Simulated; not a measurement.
C₁₀H₁₆N₂NiO₂⁻, that is cis-Ni(acnac)2 with one electron more. Total charge -1; doublet. Geometry PBE-D4/def2-SVP; atoms count from 1.

```xyz
31

Ni   -0.1480    0.2486   -0.0709
O    -0.2192    0.9117    1.8141
C    -0.9935    0.4633    2.7279
C    -0.6938    0.9678    4.1369
C    -2.0594   -0.4472    2.5476
C    -2.3839   -1.0630    1.3048
C    -3.4827   -2.1119    1.2800
N    -1.7487   -0.7645    0.1704
H    -1.3950    0.5780    4.9035
H     0.3436    0.6851    4.4208
H    -0.7254    2.0792    4.1534
H    -2.6370   -0.7523    3.4345
H    -3.9390   -2.2663    2.2788
H    -3.0917   -3.0944    0.9295
H    -4.2985   -1.8268    0.5774
H    -2.1050   -1.3419   -0.6087
O     1.5058    1.3682   -0.1721
C     2.3528    1.3527   -1.1303
C     3.6479    2.1149   -0.8634
C     2.2003    0.6913   -2.3700
C     1.0869   -0.1315   -2.7058
C     1.1125   -0.8825   -4.0262
N     0.0376   -0.2817   -1.8960
H     4.3476    2.1108   -1.7246
H     3.4156    3.1683   -0.5939
H     4.1626    1.6775    0.0202
H     3.0228    0.7597   -3.0994
H     2.0134   -0.6446   -4.6275
H     0.2195   -0.6408   -4.6462
H     1.0956   -1.9845   -3.8623
H    -0.6437   -0.9433   -2.3028
```

Single mean-field runs in def2-TZVP are fitted with def2-universal-jkfit. The name describes the singlet; other states may take another shape.

(1) Estimate the Mulliken populations of the heavy atoms from the PBE0/def2-TZVP orbitals of the program.

(2) Where does the spin sit?

(3) And the Mayer bond orders between heavy atoms (over 0.3)?

## Answers

(1) 
```csv
atom,charge (e),spin (α − β),d electrons
Ni1,0.21,0.93,8.81
O2,-0.43,0.02,–
C3,0.32,-0.03,–
C4,-0.38,0.00,–
C5,-0.41,0.01,–
C6,0.20,-0.04,–
C7,-0.42,0.00,–
N8,-0.32,0.06,–
O17,-0.43,0.02,–
C18,0.32,-0.03,–
C19,-0.38,0.00,–
C20,-0.41,0.01,–
C21,0.20,-0.04,–
C22,-0.42,0.00,–
N23,-0.32,0.06,–
```
Mulliken values depend strongly on the basis.

(2) Summed by element: Ni 0.93, O 0.05, C -0.09, N 0.12, H 0.00, of 1 unpaired in all. Largest on single atoms: Ni1 0.93, N8 0.06, N23 0.06.

(3) Ni1–O2 0.37 (2.00 Å); Ni1–N8 0.54 (1.91 Å); Ni1–O17 0.37 (2.00 Å); Ni1–N23 0.54 (1.91 Å); O2–C3 1.62 (1.28 Å); C3–C4 0.97 (1.53 Å); C3–C5 1.38 (1.41 Å); C5–C6 1.32 (1.42 Å); C6–C7 0.93 (1.52 Å); C6–N8 1.67 (1.33 Å); O17–C18 1.62 (1.28 Å); C18–C19 0.97 (1.53 Å); C18–C20 1.38 (1.41 Å); C20–C21 1.32 (1.42 Å); C21–C22 0.93 (1.52 Å); C21–N23 1.67 (1.33 Å).
